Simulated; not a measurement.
Question: All-electron atom: the lawrencium ion Lr70+ in [Ar] 3d10 4s2 4p3 (the NIST ground configuration). Calculated with a radial shooting solver on a logarithmic mesh with Libxc functionals: scalar-relativistic Kohn-Sham, exchange-only LDA, spin-polarised, spherical densities, point nucleus; open shells are filled with parallel spins first (spin-orbit coupling, left out, can overturn this in heavy ions). Some entries of the table are withheld. Estimate them.

orbital,occ.,eigenvalue (hartree),r(max) (bohr)
1s up,1,-5840.300,0.006458
1s down,1,-5840.084,0.006458
2s up,1,-1279.172,0.04001
2s down,1,-1279.035,0.04001
2p up,3,-1045.639,0.03563
2p down,3,-1045.462,0.03563
3s up,1,-451.9269,0.1136
3s down,1,-451.7337,0.1136
3p up,3,-387.8626,0.1192
3p down,3,-387.6440,0.1192
3d up,5,-344.5571,0.09753
3d down,5,-344.3596,0.09752
4s up,1,-221.1950,0.2398
4s down,1,-220.3718,0.2396
4p up,3,(1),0.2566
4p down,0,(2),0.2563

Answer: 
(1) 4p up eigenvalue (hartree): -197.3267
(2) 4p down eigenvalue (hartree): -196.4761

The run behind this took 0.19 s of wall time on one thread (processor not recorded).
